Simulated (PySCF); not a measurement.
Excitations are Tamm–Dancoff values on a coarser integration grid. The basis has no diffuse functions, so Rydberg states are missing or too high.

**CH$_{6}$Si$_{3}$ (charge 0, multiplicity 1)**

These are PySCF with PBE0-D3(BJ)/def2-TZVP values and carry that method's errors. In this run the bonds changed from the drawn structure [SiH2]=[Si]1C[SiH2]1.

```yaml
HOMO: -5.96 eV
dipole_moment: 1.19 D
LUMO: -2.49 eV
HOMO–LUMO gap: 3.46 eV
S1 excitation (TDA): 2.31 eV
S1 oscillator strength: 0.001
brightest of the four lowest singlets (TDA): 4.69 eV
T1 excitation (TDA): 1.33 eV
S1–T1 gap (TDA): 0.97 eV
vertical ionisation energy (Delta-SCF): 7.71 eV
total_energy: -909.7604 Ha
cost: about 2.5 core-minutes (a rough figure)
```

Bond lengths (Å): Si1–Si2 2.295, Si1–Si4 2.431, Si1–H5 1.485, Si1–H6 1.494, Si2–C3 1.897, Si2–Si4 2.550, C3–Si4 1.909, C3–H7 1.089, C3–H8 1.092, Si4–H9 1.482, Si4–H10 1.484. Angles (°): Si2–Si1–Si4 65.2, Si2–Si1–H5 117.6, Si2–Si1–H6 131.1, Si4–Si1–H5 122.6, Si4–Si1–H6 98.4, H5–Si1–H6 110.0, Si1–Si2–C3 92.4, Si1–Si2–Si4 60.0, C3–Si2–Si4 48.1, Si2–C3–Si4 84.2, Si2–C3–H7 113.4, Si2–C3–H8 122.1, Si4–C3–H7 119.1, Si4–C3–H8 104.9, H7–C3–H8 110.9, Si1–Si4–Si2 54.8, Si1–Si4–C3 88.0, Si1–Si4–H9 127.2, Si1–Si4–H10 101.3, Si2–Si4–C3 47.7, Si2–Si4–H9 108.9, Si2–Si4–H10 141.1, C3–Si4–H9 118.4, C3–Si4–H10 109.2, H9–Si4–H10 109.9.
Charge 0, spin multiplicity 1.
